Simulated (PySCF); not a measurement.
# Gas-phase XPS of ZnMe2(en), computed

Compound: ZnMe2(en), C₄H₁₄N₂Zn (singlet state).
Bonds: Zn1–C2, Zn1–C6, Zn1–N10, Zn1–N13, N10–C11, C11–C12, C12–N13. Hydrogens: H3, H4, H5 on C2; H7, H8, H9 on C6; H14, H15 on N10; H16, H17 on C11; H18, H19 on C12; H20, H21 on N13.

Method used: delta-SCF UKS SCAN, pcX-2 on the ionised atom (unc-x2c-TZVPall on a metal), pcseg-1 elsewhere, spin-free X2C (PySCF 2.14.0). Vertical ΔSCF values, vacuum level as zero.

**Question.** What binding energy does each computed site have?

**Answer.** 
| atom(s) | bonded to | level | binding energy (eV) | above the level's lowest (eV) | count |
| --- | --- | --- | --- | --- | --- |
| C2/C6 | 3 H and Zn | C 1s | 288.12 | 0.00 | 2 |
| C11/C12 | N, C and 2 H | C 1s | 292.13 | +4.01 | 2 |
| N10/N13 | C, 2 H and Zn | N 1s | 405.72 | 0.00 | 2 |

The listed C 1s values span 4.01 eV, from C2/C6 (bonded to 3 H and Zn) to C11/C12 (bonded to N, C and 2 H).

**Question.** Which photon wavelength matches the C 1s of C2/C6 threshold?

**Answer.** λ = hc/E = 12398.42 eV Å / 288.12 eV = 43.032 Å.

**Question.** Express the binding energy of C 1s of C2/C6 in atomic units and per mole.

**Answer.** 288.12 eV = 10.5882 Eh = 27799 kJ/mol.

One atom of each set of topologically equivalent atoms was ionised and stands for the set; in this conformer not all members are related by symmetry, and their own values weren't computed. Not every level is listed. No level of zinc is listed. Isolated species at its PBE0-D3(BJ)/def2-SVP geometry, gas phase. Metal 2p energies of this one-determinant scheme are less reliable than its 1s energies.

The PySCF run behind this (21 atoms in its input) took 26 s on 2 threads of AMD EPYC 9R45, with a peak memory of 1 GiB. The host was shared with other jobs.
